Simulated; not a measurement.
Species: He. Configuration: [He] (the NIST ground configuration). Method: scalar-relativistic Kohn-Sham, BLYP, spin-polarised, spherical densities, point nucleus; computed with a radial shooting solver on a logarithmic mesh with Libxc functionals.

Normalised radial functions P(r) = r R(r), r in bohr:

```
   r/bohr * 1s (the largest magnitude, 0.924, reaches the edge; | marks zero)
  0.04394 |           *
  0.05156 |            *
  0.06051 |              *
  0.07101 |                 *
  0.08333 |                   *
  0.09779 |                      *
   0.1148 |                         *
   0.1347 |                             *
    0.158 |                                *
   0.1855 |                                    *
   0.2176 |                                        *
   0.2554 |                                           *
   0.2997 |                                               *
   0.3489 |                                                  *
   0.4094 |                                                    *
   0.4805 |                                                      *
   0.5638 |                                                      *
   0.6617 |                                                     *
   0.7765 |                                                   *
   0.9112 |                                                *
    1.069 |                                           *
    1.255 |                                      *
    1.473 |                                *
    1.728 |                         *
    2.028 |                   *
     2.38 |             *
    2.793 |         *
    3.277 |     *
    3.846 |  *
```

1s: eigenvalue -15.916 eV, 0 radial nodes, <r> = 0.946 bohr, 90 % of the charge inside 1.74 bohr.

Cost: the run behind this took 0.05 s of wall time on one thread (processor not recorded).
